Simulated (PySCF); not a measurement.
## Broadened absorption spectrum of In(CNMe)H3

In(CNMe)H3, C2H6InN.
Structure used (PBE0-D3(BJ)/def2-SVP), in Å, numbered top down from 1:
```xyz
10
C2H6InN angstrom
In    -0.0002    0.0057   -2.6408
C     -0.0055    0.0003   -0.2293
N     -0.0015   -0.0021    0.9329
C      0.0011   -0.0049    2.3408
H     -1.0330   -0.0160    2.7130
H      0.5101    0.8955    2.7123
H      0.5279   -0.8966    2.7087
H      1.7298    0.0073   -2.8375
H     -0.8658    1.5021   -2.8462
H     -0.8629   -1.4913   -2.8537
```

Method used: TDDFT CAM-B3LYP/def2-SVPD, vertical, gas phase, core orbitals frozen in the response, def2 core potentials past Kr in PySCF. Spin–orbit coupling is left out.

Each state is given a Gaussian of 0.5 eV full width at half maximum, with ε(max) = 2.175×10⁸ f / Δν̃ (Δν̃ the width in cm⁻¹). The width is an assumption, not a result. The curve ends short of the highest state used, and states not computed would add to its high-energy end.

(E (eV), ε (L mol⁻¹ cm⁻¹)): (5.29, 1), (5.32, 1), (5.35, 2), (5.39, 3), (5.42, 5), (5.45, 8), (5.48, 12), (5.51, 19), (5.54, 29), (5.57, 43), (5.61, 72), (5.64, 104), (5.67, 149), (5.70, 211), (5.73, 294), (5.76, 405), (5.80, 611), (5.83, 820), (5.86, 1088), (5.89, 1427), (5.92, 1849), (5.95, 2364), (5.99, 3215), (6.02, 3982), (6.05, 4863), (6.08, 5850), (6.11, 6932), (6.14, 8088), (6.17, 9292), (6.21, 10916), (6.24, 12102), (6.27, 13222), (6.30, 14248), (6.33, 15156), (6.36, 15938), (6.40, 16785), (6.43, 17292), (6.46, 17715), (6.49, 18083), (6.52, 18424), (6.55, 18762), (6.58, 19109), (6.62, 19585), (6.65, 19930), (6.68, 20231), (6.71, 20446), (6.74, 20530), (6.77, 20438), (6.81, 19981), (6.84, 19360), (6.87, 18496), (6.90, 17405), (6.93, 16119), (6.96, 14685), (7.00, 12639), (7.03, 11083)

Problem. Where are the band maxima, and which computed states make them?

Solution. 184 nm (6.74 eV), ε about 21000, made up of S4 (15%), S7 (38%) and S8 (38%) (ε in L mol⁻¹ cm⁻¹; maxima over ε = 5, shares over 10%). The states used: S1 6.04 eV (f 0.0000); S2 6.10 eV (f 0.0070); S3 6.10 eV (f 0.0066); S4 6.38 eV (f 0.246); S5 6.65 eV (f 0.018); S6 6.65 eV (f 0.019); S7 6.82 eV (f 0.157); S8 6.82 eV (f 0.156); S9 7.62 eV (f 0.065); S10 7.63 eV (f 0.066).

Problem. Does any computed singlet lie in the visible range?

Solution. No computed singlet lies in the visible range (380 to 750 nm); the lowest, at 205 nm, stands 2.78 eV above its violet end (3.26 eV).

Problem. What would ε be at 6.74 eV, the highest of these maxima, with half the width (0.25 eV)?

Solution. About 27900 L mol⁻¹ cm⁻¹ against 20500, a factor of about 1.4; a lone state at its own centre would give exactly 2.

Problem. Coming from long wavelengths, where does ε first pass 100 L mol⁻¹ cm⁻¹?

Solution. At about 220 nm (5.64 eV), 0.40 eV below S1.

The vertical ionisation energy (ΔSCF) is 9.42 eV, 1.80 eV above S10.

Timing: the TDDFT CAM-B3LYP/def2-SVPD run behind this (10 atoms in its input) took 55 s on one thread (processor not recorded).
